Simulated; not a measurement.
Starting geometry of a relaxation: Disiloxane (intended: SMILES [SiH3]O[SiH3]), flat 2D drawing taken as the geometry; pre-relaxed with PBE0/def2-TZVP. The geometry shown is the pre-relaxed one.

```xyz
9

Si     1.5962    -0.0373     0.0000
O      0.0000    -0.5888     0.0000
Si    -1.5962    -0.0374     0.0000
H      3.0649     0.4256     0.0000
H      2.0079    -1.4891     0.0000
H      1.1216     1.3956     0.0000
H     -3.0649     0.4254     0.0000
H     -2.0078    -1.4893     0.0000
H     -1.1218     1.3955     0.0000
```
Charge 0, spin multiplicity 1.

Q: Does this structure survive relaxation with frozen-core MP2/def2-TZVP, restricted as run, and what comes out?

A: After 6 energy evaluations the energy has fallen by 0.22 kcal/mol and the intended bonds are there. The end point (C2v): saddle of order 3, 1254i, 1128i, 213i cm⁻¹. The lowest imaginary mode moves mainly H4, H7, H5, H8, H6, H9. The symmetry of the start probably held the run here.
Displaced along the imaginary mode, the structure relaxes by a further 141.3 kcal/mol and now the bonds are those of the previous point (now against before: O–Si 1.64 against 1.70 Å; H–Si 1.47/1.48 against 1.50/1.53 Å; sorted bond angles differing by up to 68°). The end point (Cs): minimum.

Final geometry:
```xyz
9

Si     1.5699    -0.0093    -0.0175
O      0.0000    -0.1168    -0.4845
Si    -1.5700    -0.0095    -0.0175
H      2.4005     0.1713    -1.2222
H      1.9768    -1.2456     0.6820
H      1.7524     1.1424     0.8918
H     -2.4005     0.1711    -1.2222
H     -1.9768    -1.2458     0.6820
H     -1.7525     1.1423     0.8918
```

The drop is so large because both silicon atoms go from nearly square-planar to tetrahedral. Bonds are judged by distance (1.2 times the sum of covalent radii, 1.32 for bridging hydrogen, 1.5 where pieces are held stiffly; atoms across a flat four-ring of two O, N, S or halogen bridges, and doubly bridged s-block atoms, are not joined).
